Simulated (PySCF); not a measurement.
**Continuum solvent and chemical shifts**

Molfile (atoms numbered from 1):
```
C6H10FPS
     RDKit          3D

 19 19  0  0  0  0  0  0  0  0999 V2000
   -2.5522   -0.4945   -0.1936 C   0  0  0  0  0  0  0  0  0  0  0  0
   -1.1534    0.0147   -0.2579 C   0  0  0  0  0  0  0  0  0  0  0  0
   -0.7384    1.1813    0.2593 C   0  0  0  0  0  0  0  0  0  0  0  0
   -1.5521    2.0113    0.9136 F   0  0  0  0  0  0  0  0  0  0  0  0
    0.6817    1.6063    0.0998 C   0  0  0  0  0  0  0  0  0  0  0  0
    1.5070    0.0413   -0.4464 P   0  0  2  0  0  5  0  0  0  0  0  0
    1.9141   -0.7957    1.1180 C   0  0  0  0  0  0  0  0  0  0  0  0
    2.9621    0.1561   -1.7260 S   0  0  0  0  0  0  0  0  0  0  0  0
   -0.0762   -0.7517   -0.9766 C   0  0  0  0  0  0  0  0  0  0  0  0
   -3.2037    0.1976    0.3561 H   0  0  0  0  0  0  0  0  0  0  0  0
   -2.5914   -1.4793    0.3014 H   0  0  0  0  0  0  0  0  0  0  0  0
   -2.9654   -0.6312   -1.2069 H   0  0  0  0  0  0  0  0  0  0  0  0
    0.8149    2.3656   -0.6889 H   0  0  0  0  0  0  0  0  0  0  0  0
    1.1194    2.0021    1.0296 H   0  0  0  0  0  0  0  0  0  0  0  0
    1.0410   -0.8265    1.7867 H   0  0  0  0  0  0  0  0  0  0  0  0
    2.2511   -1.8158    0.8859 H   0  0  0  0  0  0  0  0  0  0  0  0
    2.7423   -0.2558    1.5978 H   0  0  0  0  0  0  0  0  0  0  0  0
   -0.0716   -1.8268   -0.7303 H   0  0  0  0  0  0  0  0  0  0  0  0
   -0.1513   -0.6676   -2.0742 H   0  0  0  0  0  0  0  0  0  0  0  0
  1  2  1  0
  2  3  2  0
  3  4  1  0
  3  5  1  0
  5  6  1  0
  6  7  1  1
  6  8  2  0
  6  9  1  0
  9  2  1  0
  1 10  1  0
  1 11  1  0
  1 12  1  0
  5 13  1  0
  5 14  1  0
  7 15  1  0
  7 16  1  0
  7 17  1  0
  9 18  1  0
  9 19  1  0
M  END
```

GIAO PBE0/pcSseg-1 in PySCF 2.14.0 with density-fitted response routines on one PBE0-D3(BJ)/def2-SVP conformer, non-relativistic, equivalent nuclei averaged. Solvents enter as an IEF-PCM continuum (benzene with ε = 2.3, chloroform with ε = 4.7) around the gas-phase geometry. Shifts are referred to TMS, CFCl3, CS2 computed in the same medium.

Gas phase, δ in ppm: C3 159.4, C2 117.0, C9 44.8, C5 41.2, C7 22.8, C1 14.3, F4 -109.2, S8 -218.3, H13 2.76, H19 2.49, H14 2.36, H18 2.07, H10/H11/H12 1.72, H15/H16/H17 1.47. Dipole moment 3.95 D.

(1) How does each δ change in the continuum?

(2) Which of the listed nuclei move most (in ppm), and what does the model miss?

Answers

(1) 
```csv
atoms,environment,"Δδ, benzene","Δδ, chloroform"
C3,fully substituted alkene carbon,+0.1,+0.2
C2,fully substituted alkene carbon,+1.4,+2.2
C9,allylic sp3 CH2 bonded to P,+0.1,+0.1
C5,allylic sp3 CH2 bonded to P,0.0,+0.1
C7,methyl carbon bonded to P,+0.1,+0.1
C1,allylic methyl carbon,+0.1,+0.2
F4,vinylic fluorine,-3.1,-4.8
S8,sulfur bonded to P,-19.8,-30.7
H13,hydrogen on an allylic sp3 CH2 bonded to P,+0.07,+0.10
H19,hydrogen on an allylic sp3 CH2 bonded to P,+0.07,+0.09
H14,hydrogen on an allylic sp3 CH2 bonded to P,+0.15,+0.25
H18,hydrogen on an allylic sp3 CH2 bonded to P,+0.17,+0.29
H10/H11/H12,hydrogen on an allylic methyl carbon,+0.04,+0.06
H15/H16/H17,hydrogen on a methyl carbon bonded to P,+0.08,+0.13
```

Changes are relative to the gas phase. The dipole moment becomes 4.70 D in benzene, 5.16 D in chloroform.

(2) S8 (sulfur bonded to P, -30.7 ppm) in chloroform. A continuum only polarises the solute; specific hydrogen bonds, the anisotropy of aromatic solvents and changes of geometry or conformer are outside it.

Timing: 3 timed runs behind this (PBE0/pcSseg-1 NMR shielding; inputs of 19 atoms) needed 44 to 46 s of wall time each, on one thread of Arm Neoverse V2. The hosts were shared with other jobs.
